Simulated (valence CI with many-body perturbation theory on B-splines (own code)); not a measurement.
# Energy levels of Ts CXI

Calculated by relativistic CI+MBPT: five valence electrons over a frozen Dirac-Fock core [He], radial functions for each j: 9 s, 9 p, 8 d, 6 f, 3 g, 1 h, with the one-electron correlation potential Σ1, the two-electron term Σ2, the three-electron term Σ3, Breit, model QED; selected CI, second order for the rest (own B-spline code, finite nucleus).

No measured spectrum was set against this ion. As an estimate, large intervals hold to a few tenths of a per cent, small ones and those within an open d or f shell to about a per cent. Among the levels kept, up to 970 cm⁻¹ of a level comes from second order outside the variational space, and about a tenth of that is noise between levels of different J, which matters for small intervals. The start configuration was taken from a lighter ion of the sequence.

Levels 1 to 43 of 43, with energies above the lowest level, (2s^2 2p1/2^2 2p3/2) J=3/2. "Leading %" is the weight of the configuration and term that name the level; weights of strongly mixed levels are sums over their largest components and can fall short. In the jj column 3d3/2^4 stands for four electrons in 3d with j = 3/2. Lifetimes count E1, E2, E3, M1 and M2 decay at the calculated energies, and are blank where another channel may lead or the interval is too uncertain; long ones can be off by a factor of two.

```
No.  Configuration  Term    J  E (× 10³ cm⁻¹)  Leading %     Second component      g  Lifetime                      Leading jj
  1        2s2.2p3   2P°  3/2            0.00         50     28 % 2s2.2p3 2D°  1.242                2s^2 2p1/2^2 2p3/2 (100 %)
  2        2s2.2p3   4S°  3/2          116000         56     44 % 2s2.2p3 2D°  1.386   46.2 fs      2s^2 2p1/2 2p3/2^2 (100 %)
  3        2s2.2p3   2D°  5/2          116060        100                       1.092    214 fs      2s^2 2p1/2 2p3/2^2 (100 %)
  4        2s2.2p3   2P°  1/2          117080        100                       0.504   85.5 fs      2s^2 2p1/2 2p3/2^2 (100 %)
  5         2s.2p4    4P  5/2          120390         67       33 % 2s.2p4 2D  1.364   1.91 fs      2s 2p1/2^2 2p3/2^2 (100 %)
  6         2s.2p4    2S  1/2          122160         66       23 % 2s.2p4 4P  1.856    590 as      2s 2p1/2^2 2p3/2^2 (100 %)
  7         2s.2p4    2P  3/2          122200         55       34 % 2s.2p4 2D  1.118    302 as      2s 2p1/2^2 2p3/2^2 (100 %)
  8     2s2.2p2.3s    4P  1/2          163300         45   33 % 2s2.2p2.3s 2S  1.941    361 as         2s^2 2p1/2^2 3s (100 %)
  9     2s2.2p2.3p   2P°  1/2          164670         48  37 % 2s2.2p2.3p 4D°  0.600   24.8 fs      2s^2 2p1/2^2 3p1/2 (100 %)
 10     2s2.2p2.3p   2P°  3/2          198870         37  19 % 2s2.2p2.3p 4D°  1.293   3.45 fs      2s^2 2p1/2^2 3p3/2 (100 %)
 11     2s2.2p2.3d    2D  3/2          200090         44   31 % 2s2.2p2.3d 4F  0.757    534 as      2s^2 2p1/2^2 3d3/2 (100 %)
 12     2s2.2p2.3d    2D  5/2          206490         38   17 % 2s2.2p2.3d 4D  1.162    102 as      2s^2 2p1/2^2 3d5/2 (100 %)
 13        2s2.2p3   2P°  3/2          234020         50     28 % 2s2.2p3 2D°  1.237   12.9 fs             2s^2 2p3/2^3 (99 %)
 14         2s.2p4    4P  3/2          237300         88        7 % 2s.2p4 2D  1.549    600 as        2s 2p1/2 2p3/2^3 (100 %)
 15         2s.2p4    2D  5/2          237530         67       33 % 2s.2p4 4P  1.212    609 as        2s 2p1/2 2p3/2^3 (100 %)
 16         2s.2p4    2D  3/2          238880         59       40 % 2s.2p4 2P  0.912    256 as        2s 2p1/2 2p3/2^3 (100 %)
 17         2s.2p4    2P  1/2          238930         66       34 % 2s.2p4 4P  1.287    254 as        2s 2p1/2 2p3/2^3 (100 %)
 18            2p5   2P°  3/2          243910         99                       1.239    205 as          2p1/2^2 2p3/2^3 (99 %)
 19     2s2.2p2.4s    4P  1/2          255400         45   33 % 2s2.2p2.4s 2S  1.970    556 as         2s^2 2p1/2^2 4s (100 %)
 20     2s2.2p2.4p   2P°  1/2          255890         48  37 % 2s2.2p2.4p 4D°  0.631    869 as      2s^2 2p1/2^2 4p1/2 (100 %)
 21     2s2.2p2.4p   2P°  3/2          269910         37  19 % 2s2.2p2.4p 4D°  1.311   4.01 fs      2s^2 2p1/2^2 4p3/2 (100 %)
 22     2s2.2p2.4d    2D  3/2          270390         44   31 % 2s2.2p2.4d 4F  0.776    784 as      2s^2 2p1/2^2 4d3/2 (100 %)
 23     2s2.2p2.4d    2D  5/2          273140         38   17 % 2s2.2p2.4d 4D  1.179    232 as      2s^2 2p1/2^2 4d5/2 (100 %)
 24     2s2.2p2.4f   2F°  5/2          273300         43  29 % 2s2.2p2.4f 4G°  0.835    433 as      2s^2 2p1/2^2 4f5/2 (100 %)
 25     2s2.2p2.4f   2F°  7/2          274520         39  17 % 2s2.2p2.4f 2G°  1.122    457 as      2s^2 2p1/2^2 4f7/2 (100 %)
 26     2s2.2p2.3s    4P  3/2          279820         88    9 % 2s2.2p2.3s 2P  1.604    631 as     2s^2 2p1/2 2p3/2 3s (100 %)
 27     2s2.2p2.3s    2D  5/2          279870         66   34 % 2s2.2p2.3s 4P  1.233    570 as     2s^2 2p1/2 2p3/2 3s (100 %)
 28     2s2.2p2.3s    2P  1/2          279980         67   33 % 2s2.2p2.3s 4P  1.249    274 as     2s^2 2p1/2 2p3/2 3s (100 %)
 29     2s2.2p2.3s    2D  3/2          280020         64   36 % 2s2.2p2.3s 2P  0.870    287 as     2s^2 2p1/2 2p3/2 3s (100 %)
 30     2s2.2p2.3p   4P°  1/2          281060         50  28 % 2s2.2p2.3p 4D°  1.694   23.1 fs  2s^2 2p1/2 2p3/2 3p1/2 (100 %)
 31     2s2.2p2.3p   4D°  3/2          281060         51  24 % 2s2.2p2.3p 2D°  1.057   24.5 fs  2s^2 2p1/2 2p3/2 3p1/2 (100 %)
 32     2s2.2p2.3p   2F°  5/2          281070         51  30 % 2s2.2p2.3p 2D°  0.966   27.7 fs  2s^2 2p1/2 2p3/2 3p1/2 (100 %)
 33     2s2.2p2.3p   2P°  3/2          282210         42  21 % 2s2.2p2.3p 2D°  1.239   7.42 fs   2s^2 2p1/2 2p3/2 3p1/2 (97 %)
 34      2s.2p3.3s   4P°  5/2          283650         50   23 % 2s.2p3.3s 6S°  1.504    712 as     2s 2p1/2^2 2p3/2 3s (100 %)
 35      2s.2p3.3s   2P°  3/2          284230         34   20 % 2s.2p3.3s 4S°  1.337    296 as      2s 2p1/2^2 2p3/2 3s (98 %)
 36      2s.2p3.3p    2D  5/2          285080         28    19 % 2s.2p3.3p 4D  1.238    199 as  2s 2p1/2^2 2p3/2 3p1/2 (100 %)
 37      2s.2p3.3p    4P  3/2          285180         30    18 % 2s.2p3.3p 6P  1.559    488 as  2s 2p1/2^2 2p3/2 3p1/2 (100 %)
 38      2s.2p3.3s   2P°  1/2          285270         44   28 % 2s.2p3.3s 4D°  0.798    183 as     2s 2p1/2^2 2p3/2 3s (100 %)
 39      2s.2p3.3s   2P°  3/2          285550         42   20 % 2s.2p3.3s 4S°  1.318    298 as      2s 2p1/2^2 2p3/2 3s (99 %)
 40      2s.2p3.3p    2P  1/2          286570         37    19 % 2s.2p3.3p 4P  1.242    139 as  2s 2p1/2^2 2p3/2 3p1/2 (100 %)
 41      2s.2p3.3p    2D  3/2          286580         37    20 % 2s.2p3.3p 4F  0.919    193 as  2s 2p1/2^2 2p3/2 3p1/2 (100 %)
 42     2s2.2p2.5s    4P  1/2          295520         45   33 % 2s2.2p2.5s 2S  1.982    959 as         2s^2 2p1/2^2 5s (100 %)
 43     2s2.2p2.5p   2P°  1/2          295760         48  37 % 2s2.2p2.5p 4D°  0.644   1.19 fs      2s^2 2p1/2^2 5p1/2 (100 %)
```

The ionisation energy to 2s2.2p2 3P_0 of the next ion comes out as 44625 eV. All 43 levels together are meant to be complete up to 302650 × 10³ cm⁻¹.

The run behind this needed 3.6 min on one thread of AMD EPYC 7R43 (Zen 3). The host was shared with other jobs, which can slow a run.
